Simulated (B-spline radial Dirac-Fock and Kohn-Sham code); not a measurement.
Form factor and incoherent scattering function of Sr⁺

System: the Sr⁺ ion, [Kr] 5p1 (an excited configuration).

Model: relativistic Hartree-Fock (Dirac-Fock) wave functions, averaged over the configuration. Program: a B-spline atomic structure program. f₀ is the Fourier transform of the spherical electron density, S the Waller-Hartree incoherent function, and s = sin θ/λ.

```
s (Å⁻¹)      f₀       S
      0  37.000   0.000
   0.09  34.641   2.548
    0.1  34.247   2.876
   0.13  33.042   3.901
   0.15  32.217   4.617
   0.19  30.507   6.060
   0.23  28.762   7.453
   0.28  26.661   9.094
   0.34  24.413  10.909
   0.41  22.213  12.786
    0.5  19.895  14.814
   0.61  17.492  16.869
   0.74  14.954  18.982
    0.9  12.231  21.280
   1.09   9.719  23.613
   1.33   7.662  25.991
   1.62   6.307  28.143
   1.96   5.411  29.953
   2.39   4.535  31.587
    2.9   3.574  32.957
   3.53   2.610  34.072
   4.29   1.870  34.882
   5.22   1.415  35.470
```

f₀ starts at the number of electrons, 37, and has fallen to half at s ≈ 0.56 Å⁻¹. The sum of ⟨r²⟩ over the electrons is 54.89 bohr².

Values without a named source are computed, but for edge energies of neutral atoms, which are taken from tables.
